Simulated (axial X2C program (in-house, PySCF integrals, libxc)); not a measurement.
**Cf⁺: configurations by level of theory**

Computed with an axial X2C code built on PySCF integrals, basis dyall-v3z (cores contracted in-house), spin-free (one-electron X2C) and two-component (2c, atomic mean-field Coulomb and Gaunt terms). Energies in eV from the lowest row of each column (rows without correlated energies are left out; n/a marks j-coupled starts, which PBE0 does not hold); electrons by l are Mulliken totals of the Hartree–Fock solution, and PBE0 can relax to another configuration under the same block occupation. Coupled cluster uses truncated natural virtuals with an MP2 remainder. Frozen shells in the correlated columns: 5 s, 4 p, 3 d, 1 f.

The low spin-free determinants:

| electrons by l | M_S, M_L | HF | MP2 | PBE0 |
| --- | --- | --- | --- | --- |
| s13 p30 d30 f24 | 5/2, 5 | 0.00 | 0.00 | 0.05 |
| s13 p30 d30 f24 | 5/2, 6 | 0.05 | 0.03 | 0.27 |
| s13 p30 d30 f24 | 3/2, 5 | 0.13 | 0.18 | 0.28 |
| s13 p30 d30 f24 | 3/2, 6 | 0.19 | 0.21 | 0.50 |
| s13 p30 d30 f24 | 5/2, 3 | 0.36 | 0.27 | 0.00 |
| s13 p30 d30 f24 | 3/2, 3 | 0.50 | 0.45 | 0.23 |
| s13 p30 d30 f24 | 5/2, 0 | 0.90 | 0.66 | 0.21 |
| s13 p30 d30 f24 | 5/2, 1 | 1.01 | 0.73 | 0.30 |

And the two-component ones:

| electrons by l | 2M_J | HF | MP2 | PBE0 |
| --- | --- | --- | --- | --- |
| s13 p30 d30 f24 | 17 | 0.00 | 0.00 | 0.05 |
| s13 p30 d30 f24 | 15 | 0.04 | 0.06 | 0.00 |
| s13 p30 d30 f24 | 15 | 0.13 | 0.18 | 0.27 |
| s13 p30 d30 f24 | 13 | 0.16 | 0.23 | 0.22 |
| s13 p30 d30 f24 | 11 | 0.60 | 0.50 | 0.26 |
| s13 p30 d30 f24 | 9 | 0.71 | 0.64 | 0.45 |
| s13 p30 d30 f24 | 5 | 1.49 | 1.18 | 0.83 |
| s13 p30 d30 f24 | 3 | 1.56 | 1.27 | 0.96 |

Tabulated ground level (NIST Atomic Spectra Database): J = 17/2; in such heavy atoms levels mix terms and configurations.

Single determinants need not be terms or J levels, so several rows can belong to one term; PBE0 has no current term and treats spin collinearly, and Hartree–Fock breaks spherical symmetry, which spreads rows that should be degenerate. The search is wide but not exhaustive and can miss a configuration; gaps between s and d configurations can be off by some tenths of an eV with this basis and core.

The run took 3.2 min on 1 thread of Arm Neoverse V1, with other jobs on the host.
